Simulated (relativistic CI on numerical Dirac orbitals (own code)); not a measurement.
Np³⁴⁺: q coefficients

Method of calculation: Dirac-Coulomb-Breit CI, separate exchange-only KLI orbitals for each configuration, derivatives by finite differences, unscaled Slater integrals, QED left out (own radial code, finite nucleus).

CI space (outside the closed core [Ar] 3d10 4s2): 4p6 4d10 4f13, 4p6 4d10 4f12 5s, 4p6 4d9 4f14, 4p6 4d10 4f11 5s2, 4p6 4d10 4f12 5p, 4p5 4d10 4f14, 4p6 4d10 4f12 5d, 4p6 4d9 4f13 5s. Levels of other configurations are missing.

With x = (α/α₀)² − 1 an excitation energy changes as ω = ω₀ + qx; K = 2q/ω₀ is the relative enhancement. Terms are leading LS components, so labels can repeat.

Lowest level 4p6 4d10 4f13 2F°_7/2.

| Level | ω₀ (cm⁻¹) | q (cm⁻¹) | K |
| --- | --- | --- | --- |
| 4p6 4d10 4f13 2F°_5/2 | 98892 | 91370 | 1.85 |
| 4p6 4d10 4f12 5s 4H_13/2 | 1471570 | -1.485e+06 | -2.02 |
| 4p6 4d10 4f12 5s 2H_11/2 | 1484723 | -1.48e+06 | -1.99 |
| 4p6 4d10 4f12 5s 4F_9/2 | 1488262 | -1.486e+06 | -2 |
| 4p6 4d10 4f12 5s 2G_7/2 | 1496525 | -1.482e+06 | -1.98 |
| 4p6 4d10 4f12 5s 2D_5/2 | 1537543 | -1.48e+06 | -1.93 |
| 4p6 4d10 4f12 5s 2D_3/2 | 1538455 | -1.476e+06 | -1.92 |
| 4p6 4d10 4f12 5s 4H_9/2 | 1571613 | -1.393e+06 | -1.77 |
| 4p6 4d10 4f12 5s 4H_11/2 | 1571844 | -1.393e+06 | -1.77 |
| 4p6 4d10 4f12 5s 4F_7/2 | 1584952 | -1.393e+06 | -1.76 |
| 4p6 4d10 4f12 5s 2G_9/2 | 1589073 | -1.392e+06 | -1.75 |
| 4p6 4d10 4f12 5s 4F_5/2 | 1594027 | -1.392e+06 | -1.75 |
| 4p6 4d10 4f12 5s 2F_7/2 | 1595745 | -1.389e+06 | -1.74 |
| 4p6 4d10 4f12 5s 4P_1/2 | 1611940 | -1.469e+06 | -1.82 |
| 4p6 4d10 4f12 5s 4P_5/2 | 1633623 | -1.39e+06 | -1.7 |
| 4p6 4d10 4f12 5s 4F_3/2 | 1636300 | -1.389e+06 | -1.7 |
| 4p6 4d10 4f12 5s 2I_13/2 | 1646261 | -1.398e+06 | -1.7 |
| 4p6 4d10 4f12 5s 2I_11/2 | 1647368 | -1.397e+06 | -1.7 |
| 4p6 4d10 4f12 5s 4P_3/2 | 1661900 | -1.39e+06 | -1.67 |
| 4p6 4d10 4f12 5s 2P_1/2 | 1671865 | -1.389e+06 | -1.66 |
| 4p6 4d10 4f12 5s 4H_7/2 | 1676017 | -1.303e+06 | -1.55 |
| 4p6 4d10 4f12 5s 2H_9/2 | 1683319 | -1.299e+06 | -1.54 |
| 4p6 4d10 4f12 5s 2D_5/2 | 1724615 | -1.304e+06 | -1.51 |

At this charge energies of transitions that change n are usually good to better than 1 %, and those within a shell (Δn = 0) to a few per cent. Terms inside the open d or f shell come out too wide with unscaled integrals, by 10 to 20 % near the neutral atom and by less at high charge.
